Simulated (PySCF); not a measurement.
PySCF input file for Ge(Cl)3(OSiH3) (Cl3GeH3OSi), SMILES [SiH3][O][Ge]([Cl])([Cl])[Cl], PBE/def2-TZVP. The structure is a stationary point at PBE0-D3(BJ)/def2-SVP. Other conformers were not sampled.

```python
import numpy as np
from pyscf import gto, scf, dft, lo
from pyscf.data import radii
from pyscf.prop.polarizability import rks as pol

mol = gto.M(
    atom='''
    Si   -2.69455630    0.34834119   -0.80702760
    O    -1.27814832    0.74680219    0.00414630
    Ge    0.29899836    0.03917995    0.14139162
    Cl    0.37401306   -1.73644365   -1.04145481
    Cl    1.75237026    1.42261584   -0.55451102
    Cl    0.67953979   -0.44176114    2.17484115
    H    -3.18988915   -0.98162483   -0.34938869
    H    -2.44941152    0.31146467   -2.27738515
    H    -3.68036454    1.41021983   -0.47342272
    ''',
    basis='def2-TZVP',
    charge=0,
    spin=0,
    max_memory=1600,
    verbose=4,
)
mf = dft.RKS(mol, xc='pbe').density_fit(auxbasis='def2-universal-jkfit')
mf.grids.level = 3
mf.conv_tol = 1e-10
mf.max_cycle = 100
mf.kernel()
mf.analyze()

# [left out here: the lines that compute and print the populations, bond orders and multipoles]
```

Log of the run:

```
[...]
MO #202 energy= 2.70849734236353   occ= 0
MO #203 energy= 2.71552112738424   occ= 0
MO #204 energy= 2.75689533036235   occ= 0
MO #205 energy= 2.76153658332807   occ= 0
MO #206 energy= 2.81224735727686   occ= 0
MO #207 energy= 2.82106875811409   occ= 0
MO #208 energy= 2.85582070346322   occ= 0
MO #209 energy= 2.85663753382601   occ= 0
MO #210 energy= 2.89170346155946   occ= 0
MO #211 energy= 3.30405621798699   occ= 0
MO #212 energy= 3.37796157599857   occ= 0
MO #213 energy= 4.59776459291847   occ= 0
MO #214 energy= 4.60834394892728   occ= 0
MO #215 energy= 4.70999708923362   occ= 0
MO #216 energy= 4.99872475194038   occ= 0
MO #217 energy= 4.99940717155528   occ= 0
MO #218 energy= 5.05372983741163   occ= 0
MO #219 energy= 5.06980741678995   occ= 0
MO #220 energy= 5.16070531044825   occ= 0
MO #221 energy= 5.17142290709966   occ= 0
MO #222 energy= 5.2367011351968    occ= 0
MO #223 energy= 5.75292513893817   occ= 0
MO #224 energy= 6.01306410930549   occ= 0
MO #225 energy= 6.04144535838957   occ= 0
MO #226 energy= 6.25764298327445   occ= 0
MO #227 energy= 6.28803088848942   occ= 0
MO #228 energy= 6.35905712529355   occ= 0
MO #229 energy= 6.49848862190674   occ= 0
MO #230 energy= 6.72638613170309   occ= 0
MO #231 energy= 6.93057967750192   occ= 0
MO #232 energy= 10.5078024957098   occ= 0
MO #233 energy= 10.5128480281647   occ= 0
MO #234 energy= 10.516638428953    occ= 0
MO #235 energy= 10.5206951539161   occ= 0
MO #236 energy= 10.5253667389919   occ= 0
MO #237 energy= 10.5351345207952   occ= 0
MO #238 energy= 10.7791561327872   occ= 0
MO #239 energy= 10.8244309965407   occ= 0
MO #240 energy= 10.8446281012182   occ= 0
MO #241 energy= 10.8764135206618   occ= 0
MO #242 energy= 24.8729598205785   occ= 0
MO #243 energy= 24.8843586599029   occ= 0
MO #244 energy= 24.9252140902567   occ= 0
MO #245 energy= 43.3292338603444   occ= 0
 ** Mulliken pop on meta-lowdin orthogonal AOs  **
 ** Mulliken pop  **
pop of  0 Si 1s           1.99998
pop of  0 Si 2s           1.99956
pop of  0 Si 3s           1.05735
pop of  0 Si 4s           0.00498
pop of  0 Si 5s           0.00032
pop of  0 Si 2px          1.99978
pop of  0 Si 2py          1.99979
pop of  0 Si 2pz          1.99979
pop of  0 Si 3px          0.56382
pop of  0 Si 3py          0.83789
pop of  0 Si 3pz          0.76424
pop of  0 Si 4px          0.00880
pop of  0 Si 4py          0.01097
pop of  0 Si 4pz          0.01106
pop of  0 Si 5px          0.00141
pop of  0 Si 5py          0.00067
pop of  0 Si 5pz          0.00087
pop of  0 Si 6px          0.00015
pop of  0 Si 6py          0.00008
pop of  0 Si 6pz          0.00010
pop of  0 Si 3dxy         0.01210
pop of  0 Si 3dyz         0.00378
pop of  0 Si 3dz^2        0.01249
pop of  0 Si 3dxz         0.00728
pop of  0 Si 3dx2-y2      0.00724
pop of  0 Si 4dxy         0.00269
pop of  0 Si 4dyz         0.00066
pop of  0 Si 4dz^2        0.00280
pop of  0 Si 4dxz         0.00118
pop of  0 Si 4dx2-y2      0.00120
pop of  0 Si 4f-3         0.00041
pop of  0 Si 4f-2         0.00009
pop of  0 Si 4f-1         0.00008
pop of  0 Si 4f+0         0.00103
pop of  0 Si 4f+1         0.00031
pop of  0 Si 4f+2         0.00003
pop of  0 Si 4f+3         0.00067
pop of  1 O 1s            1.99993
pop of  1 O 2s            1.65491
pop of  1 O 3s            0.00184
pop of  1 O 4s            0.00082
pop of  1 O 5s            0.00011
pop of  1 O 2px           1.51087
pop of  1 O 2py           1.77694
pop of  1 O 2pz           1.78542
pop of  1 O 3px           0.00168
pop of  1 O 3py           0.00443
pop of  1 O 3pz           0.00453
pop of  1 O 4px           0.00138
pop of  1 O 4py           0.00058
pop of  1 O 4pz           0.00061
pop of  1 O 3dxy          0.00176
pop of  1 O 3dyz          0.00159
pop of  1 O 3dz^2         0.00139
pop of  1 O 3dxz          0.00130
pop of  1 O 3dx2-y2       0.00164
pop of  1 O 4dxy          0.00025
pop of  1 O 4dyz          0.00024
pop of  1 O 4dz^2         0.00021
pop of  1 O 4dxz          0.00022
pop of  1 O 4dx2-y2       0.00021
pop of  1 O 4f-3          0.00026
pop of  1 O 4f-2          0.00009
pop of  1 O 4f-1          0.00002
pop of  1 O 4f+0          0.00013
pop of  1 O 4f+1          0.00023
pop of  1 O 4f+2          0.00022
pop of  1 O 4f+3          0.00021
pop of  2 Ge 1s           1.99998
pop of  2 Ge 2s           1.99964
pop of  2 Ge 3s           1.99889
pop of  2 Ge 4s           1.00977
pop of  2 Ge 5s           0.01037
pop of  2 Ge 6s           0.00118
pop of  2 Ge 2px          1.99995
pop of  2 Ge 2py          1.99995
pop of  2 Ge 2pz          1.99995
pop of  2 Ge 3px          1.99977
pop of  2 Ge 3py          1.99977
pop of  2 Ge 3pz          1.99977
pop of  2 Ge 4px          0.59042
pop of  2 Ge 4py          0.61298
pop of  2 Ge 4pz          0.62858
pop of  2 Ge 5px          0.01104
pop of  2 Ge 5py          0.01613
pop of  2 Ge 5pz          0.01622
pop of  2 Ge 6px          0.00030
pop of  2 Ge 6py          0.00037
pop of  2 Ge 6pz          0.00037
pop of  2 Ge 3dxy         1.99901
pop of  2 Ge 3dyz         1.99911
pop of  2 Ge 3dz^2        1.99900
pop of  2 Ge 3dxz         1.99924
pop of  2 Ge 3dx2-y2      1.99909
pop of  2 Ge 4dxy         0.00692
pop of  2 Ge 4dyz         0.00651
pop of  2 Ge 4dz^2        0.00638
pop of  2 Ge 4dxz         0.00760
pop of  2 Ge 4dx2-y2      0.00681
pop of  2 Ge 5dxy         0.00230
pop of  2 Ge 5dyz         0.00235
pop of  2 Ge 5dz^2        0.00195
pop of  2 Ge 5dxz         0.00359
pop of  2 Ge 5dx2-y2      0.00249
pop of  2 Ge 6dxy         0.00076
pop of  2 Ge 6dyz         0.00099
pop of  2 Ge 6dz^2        0.00094
pop of  2 Ge 6dxz         0.00073
pop of  2 Ge 6dx2-y2      0.00075
pop of  2 Ge 4f-3         0.00131
pop of  2 Ge 4f-2         0.00113
pop of  2 Ge 4f-1         0.00184
pop of  2 Ge 4f+0         0.00190
pop of  2 Ge 4f+1         0.00099
pop of  2 Ge 4f+2         0.00076
pop of  2 Ge 4f+3         0.00169
pop of  3 Cl 1s           1.99999
pop of  3 Cl 2s           1.99963
pop of  3 Cl 3s           1.88096
pop of  3 Cl 4s           0.00189
pop of  3 Cl 5s           0.00022
pop of  3 Cl 2px          1.99989
pop of  3 Cl 2py          1.99987
pop of  3 Cl 2pz          1.99989
pop of  3 Cl 3px          1.92206
pop of  3 Cl 3py          1.62842
pop of  3 Cl 3pz          1.78952
pop of  3 Cl 4px          0.00101
pop of  3 Cl 4py          0.00197
pop of  3 Cl 4pz          0.00177
pop of  3 Cl 5px          0.00015
pop of  3 Cl 5py          0.00034
pop of  3 Cl 5pz          0.00022
pop of  3 Cl 6px          0.00010
pop of  3 Cl 6py          0.00008
pop of  3 Cl 6pz          0.00011
pop of  3 Cl 3dxy         0.00270
pop of  3 Cl 3dyz         0.00684
pop of  3 Cl 3dz^2        0.00235
pop of  3 Cl 3dxz         0.00113
pop of  3 Cl 3dx2-y2      0.00424
pop of  3 Cl 4dxy         0.00027
pop of  3 Cl 4dyz         0.00032
pop of  3 Cl 4dz^2        0.00024
pop of  3 Cl 4dxz         0.00011
pop of  3 Cl 4dx2-y2      0.00023
pop of  3 Cl 4f-3         0.00019
pop of  3 Cl 4f-2         0.00017
pop of  3 Cl 4f-1         0.00030
pop of  3 Cl 4f+0         0.00015
pop of  3 Cl 4f+1         0.00001
pop of  3 Cl 4f+2         0.00039
pop of  3 Cl 4f+3         0.00014
pop of  4 Cl 1s           1.99999
pop of  4 Cl 2s           1.99963
pop of  4 Cl 3s           1.87745
pop of  4 Cl 4s           0.00197
pop of  4 Cl 5s           0.00021
pop of  4 Cl 2px          1.99988
pop of  4 Cl 2py          1.99988
pop of  4 Cl 2pz          1.99989
pop of  4 Cl 3px          1.72106
pop of  4 Cl 3py          1.73087
pop of  4 Cl 3pz          1.87378
pop of  4 Cl 4px          0.00174
pop of  4 Cl 4py          0.00189
pop of  4 Cl 4pz          0.00156
pop of  4 Cl 5px          0.00028
pop of  4 Cl 5py          0.00024
pop of  4 Cl 5pz          0.00016
pop of  4 Cl 6px          0.00010
pop of  4 Cl 6py          0.00010
pop of  4 Cl 6pz          0.00012
pop of  4 Cl 3dxy         0.00654
pop of  4 Cl 3dyz         0.00272
pop of  4 Cl 3dz^2        0.00228
pop of  4 Cl 3dxz         0.00293
pop of  4 Cl 3dx2-y2      0.00320
pop of  4 Cl 4dxy         0.00031
pop of  4 Cl 4dyz         0.00019
pop of  4 Cl 4dz^2        0.00017
pop of  4 Cl 4dxz         0.00019
pop of  4 Cl 4dx2-y2      0.00031
pop of  4 Cl 4f-3         0.00033
pop of  4 Cl 4f-2         0.00033
pop of  4 Cl 4f-1         0.00013
pop of  4 Cl 4f+0         0.00015
pop of  4 Cl 4f+1         0.00013
pop of  4 Cl 4f+2         0.00009
pop of  4 Cl 4f+3         0.00030
pop of  5 Cl 1s           1.99999
pop of  5 Cl 2s           1.99963
pop of  5 Cl 3s           1.87752
pop of  5 Cl 4s           0.00197
pop of  5 Cl 5s           0.00021
pop of  5 Cl 2px          1.99989
pop of  5 Cl 2py          1.99989
pop of  5 Cl 2pz          1.99987
pop of  5 Cl 3px          1.91156
pop of  5 Cl 3py          1.89977
pop of  5 Cl 3pz          1.51460
pop of  5 Cl 4px          0.00131
pop of  5 Cl 4py          0.00136
pop of  5 Cl 4pz          0.00252
pop of  5 Cl 5px          0.00015
pop of  5 Cl 5py          0.00015
pop of  5 Cl 5pz          0.00037
pop of  5 Cl 6px          0.00011
pop of  5 Cl 6py          0.00011
pop of  5 Cl 6pz          0.00009
pop of  5 Cl 3dxy         0.00042
pop of  5 Cl 3dyz         0.00433
pop of  5 Cl 3dz^2        0.00867
pop of  5 Cl 3dxz         0.00384
pop of  5 Cl 3dx2-y2      0.00040
pop of  5 Cl 4dxy         0.00005
pop of  5 Cl 4dyz         0.00033
pop of  5 Cl 4dz^2        0.00041
pop of  5 Cl 4dxz         0.00032
pop of  5 Cl 4dx2-y2      0.00005
pop of  5 Cl 4f-3         0.00000
pop of  5 Cl 4f-2         0.00008
pop of  5 Cl 4f-1         0.00039
pop of  5 Cl 4f+0         0.00057
pop of  5 Cl 4f+1         0.00034
pop of  5 Cl 4f+2         0.00007
pop of  5 Cl 4f+3         0.00000
pop of  6 H 1s            1.08509
pop of  6 H 2s            0.00370
pop of  6 H 3s            0.00095
pop of  6 H 2px           0.00044
pop of  6 H 2py           0.00323
pop of  6 H 2pz           0.00055
pop of  7 H 1s            1.08500
pop of  7 H 2s            0.00370
pop of  7 H 3s            0.00095
pop of  7 H 2px           0.00039
pop of  7 H 2py           0.00004
pop of  7 H 2pz           0.00379
pop of  8 H 1s            1.07185
pop of  8 H 2s            0.00403
pop of  8 H 3s            0.00065
pop of  8 H 2px           0.00161
pop of  8 H 2py           0.00216
pop of  8 H 2pz           0.00031
 [note: PySCF takes these on meta-Lowdin orbitals]
 ** Mulliken atomic charges  **
charge of    0Si =      0.68432
charge of    1O =     -0.75404
charge of    2Ge =      1.04847
charge of    3Cl =     -0.24787
charge of    4Cl =     -0.23109
charge of    5Cl =     -0.23136
charge of    6H =     -0.09396
charge of    7H =     -0.09387
charge of    8H =     -0.08060
Dipole moment(X, Y, Z, Debye): -0.95058, -0.00832, -0.37277
Mulliken charges [ 0.2701 -0.3611  0.8101 -0.2219 -0.2183 -0.2185 -0.0215 -0.0214 -0.0175] spin [0. 0. 0. 0. 0. 0. 0. 0. 0.]
lowdin charges [ 0.1377 -0.0811 -0.4888  0.1768  0.1851  0.1849 -0.0397 -0.0397 -0.0352] spin [0. 0. 0. 0. 0. 0. 0. 0. 0.]
meta_lowdin charges [ 0.6843 -0.754   1.0485 -0.2479 -0.2311 -0.2314 -0.094  -0.0939 -0.0806] spin [0. 0. 0. 0. 0. 0. 0. 0. 0.]
IAO charges [ 0.8121 -0.7978  1.0907 -0.2565 -0.2414 -0.2416 -0.127  -0.1269 -0.1117] spin [0. 0. 0. 0. 0. 0. 0. 0. 0.]
bond order Si1-O2: Mayer 1.100, Wiberg (Lowdin) 1.560
bond order Si1-Ge3: Mayer 0.057, Wiberg (Lowdin) 0.187
bond order O2-Ge3: Mayer 1.081, Wiberg (Lowdin) 1.462
bond order Ge3-Cl4: Mayer 1.060, Wiberg (Lowdin) 1.697
bond order Ge3-Cl5: Mayer 1.090, Wiberg (Lowdin) 1.740
bond order Ge3-Cl6: Mayer 1.090, Wiberg (Lowdin) 1.740
bond order Si1-H7: Mayer 0.936, Wiberg (Lowdin) 0.969
bond order Si1-H8: Mayer 0.936, Wiberg (Lowdin) 0.969
bond order Si1-H9: Mayer 0.940, Wiberg (Lowdin) 0.966
dipole / D [-0.9506 -0.0083 -0.3728] traceless quadrupole (Buckingham) / D A [[ 3.1258  0.2263  1.8278]
 [ 0.2263 -2.2105 -0.5654]
 [ 1.8278 -0.5654 -0.9154]]
ESP charges [ 0.2643 -0.1264 -0.0124 -0.0156  0.0012  0.0021 -0.0377 -0.0365 -0.039 ]
Isotropic polarizability 93.5738686584
Polarizability anisotropy 6.37088147905
 [note: both in bohr^3; PySCF forms this anisotropy from the diagonal elements alone, so it depends on the axes; the off-diagonal elements (xy 2.83, xz 3.49, yz -1.04) make the true anisotropy larger]
```

Self-consistency was reached.

Cost: very roughly 2.5 core-minutes.
